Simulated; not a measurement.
Exchange energies: the exact (Fock) value of the Kohn-Sham orbitals and density-functional approximations, in hartree. Species: Li2+ 1s1; Si4+ [Ne]; Hg [Hg]. All-electron calculation, non-relativistic Kohn-Sham, exchange-only B88, spin-polarised, spherical densities, point nucleus. Program: a radial shooting solver on a logarithmic mesh with Libxc functionals. Every spin shell is full or empty, so the densities are truly spherical. Functionals are evaluated on that one density, not self-consistently.

| functional | Li2+ | Si4+ | Hg |
|---|---|---|---|
| exact | -0.932651 | -19.1681 | -345.000 |
| LDA | -0.80052 | -17.524 | -331.99 |
| B88 | -0.92566 | -19.153 | -345.32 |
| revPBE | -0.92806 | -19.135 | -344.21 |
| RPBE | -0.93013 | -19.163 | -344.33 |
| PW91 | -0.91719 | -19.113 | -345.26 |
| OPTX | -0.92791 | -19.164 | -351.63 |
| AM05 | -0.83048 | -17.759 | -332.66 |
| SOGGA | -0.87246 | -18.434 | -338.88 |
| APBE | -0.92880 | -19.259 | -345.95 |
| TPSS | -0.93328 | -19.211 | -343.62 |
| SCAN | -0.93329 | -19.230 | -345.26 |
| Tao-Mo | -0.93354 | -19.145 | -342.21 |

Cost: 3 timed runs behind this took 0.09 to 0.43 s of wall time each, on one thread (processor not recorded).
